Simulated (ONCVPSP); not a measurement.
**Cs ONCV: all-electron and pseudo phase curves**

Cs, optimised norm-conserving Vanderbilt (ONCV), made with ONCVPSP 4.0.1 (PBE, scalar-relativistic). Core [Xe], reference 5d0.5 6s0.5. Waves: 6s: rc 3.65 bohr, ncon 3, nbas 6, qcut 1.5 1/bohr, 2 projectors, debl 1.4 Ha; p scattering state at 0.08 Ha: rc 4.35 bohr, ncon 3, nbas 7, qcut 1.7 1/bohr, 1 projector; 5d: rc 4.00 bohr, ncon 4, nbas 8, qcut 2.1 1/bohr, 3 projectors, debl 2 Ha. Local part: polynomial inside 3.55 bohr (lpopt 5, dvloc0 0 Ha). Core correction: Teter function, fcfact 2.5, rcfact 1.25.

The phase is arctan(r·R′/R) of the radial function R(r), unwrapped; energies in Ha, scanned from -2 to 5 Ha. A pole is an energy at which the radial function vanishes at the test radius. The pseudo phase is shifted by a multiple of π to meet the all-electron one at the reference energy, and phase errors are pseudo minus all-electron; the curves can meet again beyond the range given. Levels narrower than the energy grid can be missing from the lists of poles.

```
channel  radius (bohr)  reference energy (Ha)      poles, all-electron           poles, pseudo  unbroken range about the reference energy with phases within 0.05 rad  phase error 1 Ha above the reference energy (rad)
      s           3.70                  -0.08        -0.96, 0.85, 3.41        0.73, 0.98, 2.79                                                            -0.7 to 0.8                                             -2.914
      p           4.42                   0.08  -0.48, 0.69, 2.41, 4.81  0.26, 0.82, 2.27, 4.27                                                             0.0 to 0.2                                             -3.072
      d           4.07                  -0.02         0.22, 1.61, 3.81        0.22, 1.60, 3.81                                                              below 2.4                                             -0.011
```

Note: no bound ghost flagged but for a GHOST(-) flag that falls on a real empty level of the atom; GHOST(+) flagged for p at 6.8 eV, s at 25.1 eV, d at 389.1 eV.

Phases in the p channel:

```json
{"E (Ha)": "-1.98", "all-electron": "1.438", "pseudo": "-1.702"}
{"E (Ha)": "-1.80", "all-electron": "1.429", "pseudo": "-1.710"}
{"E (Ha)": "-1.62", "all-electron": "1.420", "pseudo": "-1.719"}
{"E (Ha)": "-1.44", "all-electron": "1.408", "pseudo": "-1.730"}
{"E (Ha)": "-1.26", "all-electron": "1.393", "pseudo": "-1.743"}
{"E (Ha)": "-1.08", "all-electron": "1.372", "pseudo": "-1.760"}
{"E (Ha)": "-0.90", "all-electron": "1.342", "pseudo": "-1.783"}
{"E (Ha)": "-0.72", "all-electron": "1.285", "pseudo": "-1.815"}
{"E (Ha)": "-0.54", "all-electron": "0.768", "pseudo": "-1.864"}
{"E (Ha)": "-0.36", "all-electron": "-1.852", "pseudo": "-1.950"}
{"E (Ha)": "-0.18", "all-electron": "-2.073", "pseudo": "-2.142"}
{"E (Ha)": "0.00", "all-electron": "-2.790", "pseudo": "-2.827"}
{"E (Ha)": "0.18", "all-electron": "-4.143", "pseudo": "-4.211"}
{"E (Ha)": "0.36", "all-electron": "-4.510", "pseudo": "-7.426"}
{"E (Ha)": "0.54", "all-electron": "-4.644", "pseudo": "-7.709"}
{"E (Ha)": "0.72", "all-electron": "-4.725", "pseudo": "-7.811"}
{"E (Ha)": "0.90", "all-electron": "-4.798", "pseudo": "-7.887"}
{"E (Ha)": "1.08", "all-electron": "-4.902", "pseudo": "-7.974"}
{"E (Ha)": "1.26", "all-electron": "-5.183", "pseudo": "-8.171"}
{"E (Ha)": "1.44", "all-electron": "-6.851", "pseudo": "-9.717"}
{"E (Ha)": "1.62", "all-electron": "-7.564", "pseudo": "-10.725"}
{"E (Ha)": "1.80", "all-electron": "-7.708", "pseudo": "-10.871"}
{"E (Ha)": "1.98", "all-electron": "-7.772", "pseudo": "-10.934"}
{"E (Ha)": "2.16", "all-electron": "-7.812", "pseudo": "-10.975"}
{"E (Ha)": "2.34", "all-electron": "-7.843", "pseudo": "-11.009"}
{"E (Ha)": "2.52", "all-electron": "-7.870", "pseudo": "-11.045"}
{"E (Ha)": "2.70", "all-electron": "-7.899", "pseudo": "-11.092"}
{"E (Ha)": "2.88", "all-electron": "-7.935", "pseudo": "-11.184"}
{"E (Ha)": "3.06", "all-electron": "-7.991", "pseudo": "-11.544"}
{"E (Ha)": "3.24", "all-electron": "-8.116", "pseudo": "-13.579"}
{"E (Ha)": "3.42", "all-electron": "-8.768", "pseudo": "-13.941"}
{"E (Ha)": "3.60", "all-electron": "-10.543", "pseudo": "-14.030"}
{"E (Ha)": "3.78", "all-electron": "-10.801", "pseudo": "-14.073"}
{"E (Ha)": "3.96", "all-electron": "-10.881", "pseudo": "-14.101"}
{"E (Ha)": "4.14", "all-electron": "-10.922", "pseudo": "-14.123"}
{"E (Ha)": "4.32", "all-electron": "-10.948", "pseudo": "-14.142"}
{"E (Ha)": "4.50", "all-electron": "-10.968", "pseudo": "-14.162"}
{"E (Ha)": "4.68", "all-electron": "-10.985", "pseudo": "-14.184"}
{"E (Ha)": "4.86", "all-electron": "-11.000", "pseudo": "-14.216"}
```

Timing: the ONCVPSP run behind this took 5.4 s (wall time) on one thread (processor not recorded).
